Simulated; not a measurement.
`Nc1cccnc1` + H₂ → `c1ccncc1` + NH₃  (hydrogenolysis of a C–N bond)

Computed with an electronic-structure code on PBE0-D4/def2-TZVP structures; ΔE is electronic, products minus reactants. CCSD(T)/CBS is the MP2 limit (def2-TZVPP, def2-QZVPP) plus CCSD(T) − MP2 in def2-TZVPP, frozen cores. This one scheme is used for every species. Functionals use def2-TZVPP. HSE06 is defined as in plane-wave codes. One conformer a species, not always the lowest.

`Nc1cccnc1`:

Cartesian coordinates in Å:
```
N -1.133 -1.719 -0.701
C -0.452 -0.627 -0.197
C 0.634 -0.063 -0.861
C 1.306 0.992 -0.273
C 0.884 1.460 0.961
N -0.151 0.933 1.607
C -0.793 -0.075 1.043
H -1.094 -1.838 -1.699
H -2.057 -1.863 -0.330
H 0.946 -0.452 -1.825
H 2.153 1.450 -0.771
H 1.391 2.287 1.448
H -1.635 -0.487 1.597
```

H₂:

Cartesian coordinates in Å:
```
H -0.152 0.163 -0.299
H 0.152 -0.163 0.299
```

`c1ccncc1`:

Cartesian coordinates in Å:
```
C 0.254 -0.807 0.833
C 0.188 -1.166 -0.503
C -0.112 -0.184 -1.436
N -0.341 1.086 -1.121
C -0.275 1.417 0.163
C 0.017 0.514 1.176
H 0.485 -1.544 1.594
H 0.364 -2.186 -0.821
H -0.172 -0.434 -2.492
H -0.465 2.460 0.399
H 0.057 0.844 2.207
```

NH₃:

Z-matrix (Å, degrees):
```
N
H 1 1.013
H 1 1.013 2 107.1
H 1 1.013 2 107.1 3 -114.5
```

```
   level  ΔE (kJ/mol)
HSE06-D4        -58.5
 LC-ωPBE        -65.9
```

**Question.** What does CCSD(T)/CBS give? (Estimate.)

**Answer.** The calculation gave: -70.6 kJ/mol. The listed levels differ from it by 12.1, 4.7 kJ/mol.

Largest T1 diagnostic among the species: 0.012.

In def2-TZVPP, CCSD(T) changes the Hartree–Fock value by +21.3 kJ/mol (the triples alone add +5.4 kJ/mol) and MP2 changes it by +28.3 kJ/mol. From r2SCAN to r2SCAN0 (25 % exact exchange), in def2-TZVPP and without D4, ΔE moves by −6.4 kJ/mol. The D4 term adds +8.2 kJ/mol with B3LYP and +4.6 kJ/mol with PBE0; it sums over pairs of atoms, weighted by their polarisabilities, and B3LYP, whose exchange is more repulsive, gets the larger term.

B3LYP here is the variant with VWN-RPA as its local correlation; programs differ in this.

CCSD(T)/CBS has its own doubt, a few kJ/mol and more with outer-core shells, so smaller differences from it don't rank the levels.

Wall times of runs on species here (2 to 13 atoms): PBE0-D4/def2-TZVPP single point (4 runs), 0.05 to 4.2 s each on 2 to 4 threads, plus one NVIDIA H100 GPU for one of the runs; CCSD(T)/def2-TZVPP single point (4 runs), 0.1 s to 4.4 min each on 2 to 4 threads, plus one NVIDIA H100 GPU for one of the runs; PBE0-D4/def2-TZVP relaxation (4 runs), 0.15 to 31 s each on 2 to 4 threads, plus one NVIDIA H100 GPU for one of the runs; PBE0-D4/def2-TZVP vibrational analysis (4 runs), 0.15 s to 4.3 min each on 2 to 4 threads, plus one NVIDIA H100 GPU for one of the runs. They ran on AMD EPYC 7R13 or Arm Neoverse N1 (where recorded). Some hosts and some GPUs were shared with other jobs. The program was a development build.
